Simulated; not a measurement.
The nuclear charge of neutral copernicium is varied continuously with 112 electrons held in [Rn] 5f14 6d10 7s2 (a fixed model configuration). All-electron calculation, Dirac Kohn-Sham, PBE, spin-unpolarised, spherical densities, finite nucleus; Fermi nuclear charge, rms radius 6.07 fm (estimated from 0.836 A^(1/3) + 0.57 fm). Program: a radial shooting solver on a logarithmic mesh with Libxc functionals. By the Hellmann-Feynman theorem dE/dZ = E(electron-nucleus)/Z, the electronic potential at the nucleus (averaged over a nucleus of fixed radius).

| Z | E (hartree) | E(electron-nucleus)/Z (hartree) | HOMO | e(HOMO) (eV) | <r> HOMO (bohr) |
|---|---|---|---|---|---|
| 111.8 | -47122.3063 | -1166.07 | 6d5/2 | -4.993 | 1.863 |
| 111.9 | -47239.0330 | -1168.46 | 6d5/2 | -5.975 | 1.844 |
| 112 | -47355.9988 | -1170.85 | 6d5/2 | -6.981 | 1.826 |
| 112.1 | -47473.2041 | -1173.25 | 6d5/2 | -8.009 | 1.809 |
| 112.2 | -47590.6498 | -1175.66 | 6d5/2 | -9.059 | 1.792 |
| 112.3 | -47708.3363 | -1178.07 | 6d5/2 | -10.130 | 1.776 |
| 112.4 | -47826.2643 | -1180.49 | 6d5/2 | -11.221 | 1.761 |
| 112.5 | -47944.4346 | -1182.92 | 6d5/2 | -12.332 | 1.746 |

The central difference of E at Z = 112 is -1170.856 hartree, to compare with the third column; the second derivative is -24 hartree.

Time and hardware: 8 timed runs behind this took 0.21 to 0.22 s of wall time each (median 0.22 s), on one thread (processor not recorded).
